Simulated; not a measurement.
Start from `C[SiH](O)BO` and change one atom or group to get `C[SiH](O)[SiH2]O`.

PBE0-D4/def2-TZVP geometries, multiplicity 1. Each molecule was computed in one conformer, which needn't be the lowest.

| property | `C[SiH](O)BO` |
| --- | --- |
| HOMO–LUMO gap (ωB97M-V/def2-TZVPP) / eV | 10.36 |
| LUMO energy (ωB97M-V/def2-TZVPP) / eV | 0.94 |
| HOMO–LUMO gap (PBE/def2-TZVPP) / eV | 3.99 |
| size of the dipole moment (B3LYP/def2-TZVPP) / D | 2.42 |
| HOMO energy (PBE/def2-TZVPP) / eV | -5.92 |
| size of the dipole moment (ωB97M-V/def2-TZVPP) / D | 2.44 |

Question: What does the change do to each property? (Best estimate.)

Answer: The calculation gave: 
```csv
property,`C[SiH](O)[SiH2]O`,shift
HOMO–LUMO gap (ωB97M-V/def2-TZVPP) / eV,10.72,0.36
LUMO energy (ωB97M-V/def2-TZVPP) / eV,1.07,0.13
HOMO–LUMO gap (PBE/def2-TZVPP) / eV,4.89,0.90
size of the dipole moment (B3LYP/def2-TZVPP) / D,1.86,-0.56
HOMO energy (PBE/def2-TZVPP) / eV,-6.34,-0.42
size of the dipole moment (ωB97M-V/def2-TZVPP) / D,1.86,-0.58
```

With PBE0 the HOMO falls by 0.33 eV and the LUMO rises by 0.39 eV, so the gap widens by about 0.72 eV. PBE moves the HOMO by -0.42 eV and ωB97M-V by -0.23 eV. Dipoles are sizes alone; their direction can turn.

B3LYP here is the variant with VWN-RPA as its local correlation; programs differ in this.

Positive LUMOs are unbound, so they and the gaps depend on the basis.

Wall times of runs on species here (12 to 13 atoms): PBE0-D4/def2-TZVPP single point (2 runs), 3 to 3.9 s each; B97M-V/def2-TZVPP single point, 9.5 s; wB97M-V/def2-TZVPP single point (2 runs), 11 to 14 s each; PBE0-D4/def2-TZVP relaxation (2 runs), 48 to 71 s each; PBE0-D4/def2-TZVP vibrational analysis, 2.6 min. They ran on 4 threads of Arm Neoverse V2. The hosts were shared with other jobs. The program was a development build.
